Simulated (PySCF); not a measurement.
Heteroatom series: isoheterole (benzo[c]). Isolated molecules, 0 K electronic values unless said otherwise. Strings in code marks are SMILES.

The four lowest singlet excitations (Tamm–Dancoff). These are PBE-D3(BJ)/def2-TZVP // PBE-D3(BJ)/def2-SVP (PySCF) values and carry that method's errors. Excitations are Tamm–Dancoff values on a coarser integration grid. The basis has no diffuse functions, so Rydberg states are missing or too high.

```
state  energy (eV)  wavelength (nm)  oscillator strength
-----  -----------  ---------------  -------------------
S1            3.76              330                0.069
S2            4.50              276                0.008
S3            4.79              259                0.001
S4            4.96              250                0.035
```

### Question
Which member gives these states?
A. `F[Si]1(F)C=c2ccccc2=C1`
B. `Cn1cc2ccccc2c1`
C. `[CH]1=c2ccccc2=[CH][SnH2]1`
D. `O=S1C=c2ccccc2=C1`

### Answer
B, `Cn1cc2ccccc2c1`
